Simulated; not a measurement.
The thallium ion Tl3+, configuration [Kr] 4d10 4f14 5s2 5p5 5d10 6d1 (not the ground configuration). All-electron calculation, Dirac Kohn-Sham, BLYP, spin-unpolarised, spherical densities, finite nucleus; open shells are shared between the two j in proportion to 2j + 1; Fermi nuclear charge, rms radius 5.4759 fm. Program: a radial shooting solver on a logarithmic mesh with Libxc functionals.

Spin-orbit splittings of the eigenvalues, e(l+1/2) - e(l-1/2), with zeta = 2 splitting/(2l+1) and mean radii in bohr:

shell  occ.  splitting (eV)  zeta (eV)  <r> j=l-1/2  <r> j=l+1/2
2p        6            2066       1377      0.05588      0.06468
3p        6           459.3      306.2       0.1674       0.1835
3d       10           98.11      39.24       0.1595       0.1644
4p        6           111.7      74.48       0.3931       0.4274
4d       10           20.85      8.341       0.4332       0.4443
4f       14           4.611      1.318       0.4636       0.4701
5p        5           20.76      13.84       0.9332        1.023
5d       10           2.510      1.004        1.272        1.312
6p        0           2.833      1.889        2.405        2.614
6d        1          0.3062     0.1225        3.608        3.677

Run time: the calculation behind this took 0.25 s on one thread of Arm Neoverse N1. The host was shared, so the time is rough.
